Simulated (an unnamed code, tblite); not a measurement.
Cost and result up the ladder for (H2Al-mu-Me)2 (C₂H₁₀Al₂) (14 atoms). Total charge 0; singlet. Geometry: PBE-D4/def2-SVP.

```xyz
14

Al    1.1264   -0.6195    0.1932
H     2.4267    0.2563    0.4985
H     1.1312   -2.2145    0.1117
C    -0.2698    0.0361    1.6898
Al   -1.1284    0.6160   -0.1935
H    -1.1412    2.2111   -0.1129
H    -2.4246   -0.2661   -0.4977
C     0.2714   -0.0330   -1.6899
H    -1.3463   -0.0393    1.9713
H     0.1437   -0.8496    2.2268
H     0.1393    0.9413    2.1789
H     1.3487    0.0404   -1.9689
H    -0.1382    0.8562   -2.2239
H    -0.1389   -0.9353   -2.1835
```

The unnamed code on 4 threads of Intel Xeon on a shared host; xTB runs through tblite. Times are rough, summed over both states, and most runs start from the orbitals of an earlier one. PBE0-D4/def2-TZVP serves as the yardstick here, not as an exact answer. The other state is a triplet.

The xTB rows come from tblite.

xTB has no spin-polarisation term.

```csv
level,functions,wall time,vertical triplet (eV),difference from PBE0-D4/def2-TZVP (eV)
GFN2-xTB,36,–,5.35,-1.27
GFN1-xTB,46,–,6.54,-0.09
PBE-D4/def2-TZVP,196,12 s,5.92,-0.70
PBE0-D4/def2-TZVP (with forces),196,31 s,6.62,0.00
r2SCAN-D4/def2-TZVP,196,38 s,6.34,-0.28
```
